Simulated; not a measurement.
`[CH3][AlH][GeH2][NH2]`, one more setting.

```yaml
crystal:
  periodic: [false, false, false]
  atoms:
    - {symbol: C, position_ang: [-1.909897, 1.045034, -0.710073]}
    - {symbol: Al, position_ang: [-0.669777, 0.925246, 0.920872]}
    - {symbol: Ge, position_ang: [1.440654, -0.634843, 0.883585]}
    - {symbol: N, position_ang: [1.748266, -1.627747, -0.777705]}
    - {symbol: H, position_ang: [-1.590317, 0.366062, -1.577308]}
    - {symbol: H, position_ang: [-1.952466, 2.125624, -1.103135]}
    - {symbol: H, position_ang: [-2.987706, 0.767310, -0.419082]}
    - {symbol: H, position_ang: [-1.022519, 1.840333, 2.278034]}
    - {symbol: H, position_ang: [1.374309, -1.776347, 2.037289]}
    - {symbol: H, position_ang: [2.817173, 0.191213, 1.131425]}
    - {symbol: H, position_ang: [1.882690, -0.989724, -1.616933]}
    - {symbol: H, position_ang: [0.950337, -2.289910, -1.011163]}
basis:
  gaussian: {orbitals: ANO-RCC-VTZP, fitting: {mean_field: cc-pVTZ-jkfit}}
total_charge: 1
magnetization: {spin_polarized: true, initial_magnetization: 1}
hamiltonian: {xc: {name: r2SCAN50}, dispersion: d3bj}
scf: {lower_state_search: off}
output: {forces: true}
```

```sh
$ dft run in.yaml --threads 4 --pin off --events-out ev --progress --plain --max-ram 10444MiB
```

It prints (some lines left out):

```
Warning: the engine holds no damping parameters fitted to this dispersion correction and functional, so the run takes those fitted to r2scan50 beside the three-body term, which d3bj leaves out (hamiltonian.dispersion, under Limitations)
Functional definition: r2SCAN50
726 factors; integrals over basis functions are off by at most 1.2e0 eV
mean field evaluation 1: about -66351.3077 eV, gradient 5.7e1 eV
mean field evaluation 2: about -66307.8997 eV, gradient 8.9e1 eV
mean field evaluation 4: about -66365.6567 eV, gradient 8.2e0 eV
mean field evaluation 8: about -66366.4380 eV, gradient 1.6e0 eV
mean field evaluation 16: about -66366.4831 eV, gradient 1.6e-2 eV
mean field -66366.48306091 eV, -2438.9232676704 hartree, gradient 9.5e-6 eV, S^2 0.789505; 0 other end points of the search recorded, 0 dependent functions left out
reference -66366.48307505 eV, -2438.9232681903 hartree; 33, 32 occupied and 216, 217 virtual orbitals, 726 factors
Total energy: -66366.56817719 eV, -2438.9263956362 hartree
Relativity: scalar
Atom 0 at    -1.909897     1.045034    -0.710073 Å, force    -0.147023    -0.162361    -0.587833 eV/Å
Atom 1 at    -0.669777     0.925246     0.920872 Å, force    -1.996744     1.122041    -0.716523 eV/Å
Atom 2 at     1.440654    -0.634843     0.883585 Å, force     2.128640    -1.123874     0.942172 eV/Å
Atom 3 at     1.748266    -1.627747    -0.777705 Å, force    -2.754314     1.613211    -0.775095 eV/Å
Atom 4 at    -1.590317     0.366062    -1.577308 Å, force    -0.602041     1.169212     1.420719 eV/Å
Atom 5 at    -1.952466     2.125624    -1.103135 Å, force     0.202247    -1.783767     0.745455 eV/Å
Atom 6 at    -2.987706     0.767310    -0.419082 Å, force     1.872105     0.400115    -0.351110 eV/Å
Atom 7 at    -1.022519     1.840333     2.278034 Å, force     0.747089    -0.953479    -0.836978 eV/Å
Atom 8 at     1.374309    -1.776347     2.037289 Å, force    -0.083536     1.063208    -1.222853 eV/Å
Atom 9 at     2.817173     0.191213     1.131425 Å, force    -1.398571    -0.723476    -0.402414 eV/Å
Atom 10 at     1.882690    -0.989724    -1.616933 Å, force     0.170104    -1.496445     1.443090 eV/Å
Atom 11 at     0.950337    -2.289910    -1.011163 Å, force     1.862043     0.875615     0.341370 eV/Å
Dipole moment:    -0.070361    -0.166860    -0.469821 e Å
Checks for a lower state left out: stability, starts, cluster_reference, orbital_swaps, neighbouring_geometries, increment
```

It took 18 s on 4 threads of an Arm Neoverse V2 on a shared host, with 0.74 GiB of host memory at the peak.
